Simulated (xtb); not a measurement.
Sn(H)(F)2(OMe) (CH₄F₂OSn), SMILES C[O][SnH]([F])[F]. All values are semi-empirical tight-binding results from xtb (GFN2-xTB unless named), good for trends rather than for accurate numbers. Geometry: GFN2-xTB. The structure was generated by enumeration; whether it is a known compound was not checked. One conformer was computed; it need not be the lowest.

Optimised geometry:

```xyz
9

Sn     0.3476     0.0502     0.2778
F      0.2801     1.6189    -0.8817
F      1.6036    -1.1727    -0.5186
O     -1.3788    -0.8069    -0.0447
C     -2.5908    -0.1178    -0.2755
H      1.0012     0.5424     1.7633
H     -3.2620    -0.8682    -0.6949
H     -3.0181     0.2685     0.6515
H     -2.4795     0.6948    -0.9963
```
Charge 0, spin multiplicity 1.

For metal compounds this method's bond lengths and energies can be far off.

```json
{
 "orbital_gap": "3.67 eV",
 "zero_point_energy": "29.5 kcal/mol",
 "G − E(el) at 298.15 K (modified RRHO)": "7.8 kcal/mol"
}
```

Problem. Give the atomic charges and the Wiberg bond orders between heavy atoms. (An estimate is asked for; the answer gives what the named calculation found.)

Solution. charges (e) Sn1 0.53, F2 -0.29, F3 -0.26, O4 -0.32, C5 0.04, H6 0.11, H7 0.08, H8 0.04, H9 0.06. Bond orders Sn1–F2 0.86, Sn1–F3 0.88, Sn1–O4 0.84, O4–C5 0.99.
